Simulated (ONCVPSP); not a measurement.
# Logarithmic derivatives: thulium (Tm), ONCV

thulium (Tm), optimised norm-conserving Vanderbilt (ONCV), made with ONCVPSP 4.0.1 (PBE, fully relativistic). Core [Kr] 4d10, reference 4f13 5s2 5p6 6s1 6p1. Waves: 5s+6s: rc 2.00 bohr, ncon 4, nbas 7, qcut 5.5 1/bohr, 3 projectors, debl 3.9 Ha; 5p+6p: rc 2.25 bohr, ncon 3, nbas 7, qcut 7.3 1/bohr, 2 projectors; d scattering state at 0.11 Ha: rc 2.05 bohr, ncon 3, nbas 6, qcut 5.2 1/bohr, 2 projectors, debl 1 Ha; 4f: rc 0.65 bohr, ncon 3, nbas 6, qcut 18.8 1/bohr, 3 projectors, debl 3.9 Ha. Local part: polynomial inside 0.60 bohr (lpopt 4, dvloc0 -1 Ha). Core correction: Teter function, fcfact 3.5, rcfact 1.2.

Open shells are filled in proportion to 2j + 1.

In the d channel the program set the typed energies aside and used 0.050, 1.050 Ha (j = l + 1/2; the other j can differ).

The phase is arctan(r·R′/R) of the radial function R(r), unwrapped; energies in Ha, scanned from -4 to 5 Ha. A pole is an energy at which the radial function vanishes at the test radius. The pseudo phase is shifted by a multiple of π to meet the all-electron one at the reference energy, and phase errors are pseudo minus all-electron; the curves can meet again beyond the range given. Levels narrower than the energy grid can be missing from the lists of poles.

| channel | radius (bohr) | reference energy (Ha) | poles, all-electron | poles, pseudo | unbroken range about the reference energy with phases within 0.05 rad | phase error 1 Ha above the reference energy (rad) |
| --- | --- | --- | --- | --- | --- | --- |
| s | 2.03 | -0.17 | -1.74, 4.49 | -1.74, 4.49 | the whole range | +0.000 |
| p3/2 | 2.28 | -0.06 | -0.67, 4.12 | -0.67, 4.07 | the whole range | -0.001 |
| p1/2 | 2.28 | -0.07 | -0.97, 3.71 | -0.97, 3.68 | the whole range | -0.001 |
| d5/2 | 2.08 | 0.05 | 1.27 | 1.27, 3.66 | below 3.0 | -0.000 |
| d3/2 | 2.08 | 0.05 | 1.20 | 1.20, 4.33 | below 3.1 | -0.000 |
| f7/2 | 0.66 | -0.15 | none | none | the whole range | -0.000 |
| f5/2 | 0.66 | -0.19 | none | none | the whole range | -0.000 |

Note: ghosts flagged at negative energy: s at -288.8 eV, p3/2 at -181.8 eV, p1/2 at -134.3 eV; GHOST(+) flagged for d5/2 at 96.3 eV, d3/2 at 118.8 eV. A true bound ghost makes a file unfit for plane-wave use.

Phases in the d3/2 channel:

| E (Ha) | all-electron | pseudo |
| --- | --- | --- |
| -3.98 | 1.356 | 1.356 |
| -3.74 | 1.347 | 1.347 |
| -3.50 | 1.337 | 1.337 |
| -3.26 | 1.325 | 1.325 |
| -3.02 | 1.312 | 1.312 |
| -2.78 | 1.296 | 1.296 |
| -2.54 | 1.277 | 1.277 |
| -2.30 | 1.254 | 1.254 |
| -2.06 | 1.225 | 1.225 |
| -1.82 | 1.188 | 1.188 |
| -1.58 | 1.139 | 1.139 |
| -1.34 | 1.070 | 1.070 |
| -1.10 | 0.964 | 0.964 |
| -0.86 | 0.788 | 0.788 |
| -0.62 | 0.465 | 0.465 |
| -0.38 | -0.101 | -0.102 |
| -0.14 | -0.707 | -0.707 |
| 0.10 | -1.075 | -1.075 |
| 0.34 | -1.275 | -1.275 |
| 0.58 | -1.396 | -1.396 |
| 0.82 | -1.478 | -1.478 |
| 1.06 | -1.540 | -1.540 |
| 1.30 | -1.591 | -1.591 |
| 1.54 | -1.638 | -1.638 |
| 1.78 | -1.684 | -1.684 |
| 2.02 | -1.733 | -1.734 |
| 2.26 | -1.791 | -1.792 |
| 2.50 | -1.867 | -1.869 |
| 2.74 | -1.976 | -1.983 |
| 2.98 | -2.155 | -2.176 |
| 3.22 | -2.493 | -2.565 |
| 3.46 | -3.110 | -3.289 |
| 3.70 | -3.747 | -3.936 |
| 3.94 | -4.105 | -4.273 |
| 4.18 | -4.290 | -4.496 |
| 4.42 | -4.398 | -5.083 |
| 4.66 | -4.468 | -7.396 |
| 4.90 | -4.518 | -7.577 |

The ONCVPSP run behind this took 12 s of wall time on one thread (processor not recorded).
